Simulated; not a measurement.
Sg+, 105 electrons, occupied as [Rn] 5f14 6d3 7s2. Method: non-relativistic Kohn-Sham, revPBE, spin-polarised, spherical densities, point nucleus; open shells are filled with parallel spins first (spin-orbit coupling, left out, can overturn this in heavy ions); relativity is left out, which matters for an element this heavy; computed with a radial shooting solver on a logarithmic mesh with Libxc functionals.

Radial electron density D(r) = 4 pi r^2 rho(r):

```
   r/bohr * D(r) (the largest magnitude, 204, reaches the edge; | marks zero)
0.0007645 |*
0.0008972 | *
 0.001053 |  *
 0.001236 |  *
  0.00145 |    *
 0.001701 |     *
 0.001997 |       *
 0.002343 |         *
  0.00275 |           *
 0.003227 |              *
 0.003787 |                  *
 0.004444 |                      *
 0.005215 |                          *
 0.006071 |                             *
 0.007124 |                                *
  0.00836 |                                   *
 0.009811 |                                    *
  0.01151 |                                    *
  0.01351 |                                   *
  0.01586 |                                  *
  0.01861 |                                  *
  0.02183 |                                   *
  0.02562 |                                       *
  0.03007 |                                             *
  0.03529 |                                                  *
  0.04141 |                                                     *
  0.04859 |                                                     *
  0.05702 |                                                  *
  0.06692 |                                               *
  0.07853 |                                                *
  0.09216 |                                                   *
   0.1081 |                                                      *
   0.1269 |                                                   *
   0.1489 |                                            *
   0.1748 |                                       *
   0.2051 |                                       *
   0.2407 |                                          *
   0.2824 |                                      *
   0.3315 |                            *
    0.389 |                  *
   0.4565 |               *
   0.5357 |                *
   0.6286 |                *
   0.7377 |             *
   0.8657 |        *
    1.008 |      *
    1.183 |    *
    1.388 |   *
    1.629 | *
    1.911 |*
    2.243 |*
    2.632 |*
    3.089 *
    3.625 *
    4.253 *
    4.991 *
    5.858 *
    6.874 *
    8.067 *
    9.466 *
```

D(r) has 5 maxima, at r = 0.0108, 0.0441, 0.109, 0.243, 0.580 bohr, and minima at 0.0179, 0.0708, 0.185, 0.453 bohr, inside which lie 1.88, 11.38, 31.70, 61.93 electrons.

Run time: the run behind this took 0.36 s of wall time on one thread (processor not recorded).
